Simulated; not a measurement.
Computed with an electronic-structure code on PBE0-D4/def2-TZVP structures; ΔE is electronic, products minus reactants. CBS: MP2 limit from def2 TZ/QZ plus the TZ coupled-cluster correction, frozen cores. Functionals use def2-TZVPP. B3LYP here is the variant with VWN-RPA as its local correlation; programs differ in this. Each species was taken in one conformer, which may not be the lowest.

Consider the redistribution: `BC[SiH](C)Cl` + `N[Si](O)(F)Cl` → `B[Si](O)(F)Cl` + `C[SiH](Cl)CN`.

```csv
level,ΔE (kcal/mol),difference from CCSD(T)/CBS
PBE-D4,46.2,-3.8
r2SCAN-D4,50.8,0.8
PBE0-D4,48.2,-1.8
B3LYP-D4,48.2,-1.8
ωB97X-V,48.0,-2.0
ωB97M-V,50.6,0.6
B2PLYP,49.5,-0.5
PBE,45.9,-4.1
r2SCAN,50.8,0.8
PBE0,47.9,-2.1
B3LYP,47.7,-2.3
HF/def2-TZVPP,49.6,-0.4
MP2/def2-TZVPP,52.4,2.4
SCS-MP2/def2-TZVPP,50.5,0.5
CCSD/def2-TZVPP,49.5,-0.5
CCSD(T)/def2-TZVPP,49.6,-0.4
HF/def2-QZVPP,49.9,-0.1
MP2/def2-QZVPP,52.7,2.7
SCS-MP2/def2-QZVPP,50.8,0.8
HF/CBS(def2),49.9,-0.1
MP2/CBS(def2),52.8,2.8
CCSD/CBS(def2),50.0,0.0
CCSD(T)/CBS,50.0,0
```

Largest T1 diagnostic among the species: 0.011.

From PBE to PBE0 (25 % exact exchange), in def2-TZVPP and without D4, ΔE moves by +2.1 kcal/mol.

CCSD(T)/CBS has its own doubt, a few kJ/mol and more with outer-core shells, so smaller differences from it don't rank the levels.

Wall times of runs on species here (8 to 13 atoms): PBE-D4/def2-TZVPP single point (4 runs), 2.7 to 3.5 s each; CCSD(T)/def2-TZVPP single point (4 runs), 2.2 to 3.9 min each. They ran on 2 to 4 threads of various AMD EPYC and Arm Neoverse processors. The hosts were shared, so the times are rough. The program was a development build.
